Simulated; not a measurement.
Predict a relaxed structure of Cu(AsMe3)Me (C4H12AsCu), charge 0, singlet, at PBE-D4/def2-SVP.


```xyz
18

Cu   -0.449   -1.712   -0.569
As    0.108    0.414    0.138
C     0.910    1.629   -1.183
C    -1.339    1.552    0.830
C     1.412    0.573    1.601
H     1.134    2.614   -0.729
H     0.207    1.760   -2.028
H     1.844    1.177   -1.570
H    -2.106    1.679    0.043
H    -1.807    1.051    1.699
H    -0.949    2.543    1.135
H     1.022    0.045    2.492
H     2.360    0.091    1.294
H     1.598    1.637    1.849
C    -0.912   -3.481   -1.157
H    -1.491   -4.031   -0.382
H    -0.007   -4.086   -1.385
H    -1.534   -3.456   -2.078
```
Point group C3 (tolerance 0.1 Å). The metal has 2 neighbours: As 2.31 Å, C 1.92 Å. This is one stationary point.

Run time: the PBE-D4/def2-SVP relaxation behind this (18 atoms in its input) took 12 s of wall time on 4 threads of Arm Neoverse V1. The host was shared, so the time is rough. The program was a development build.
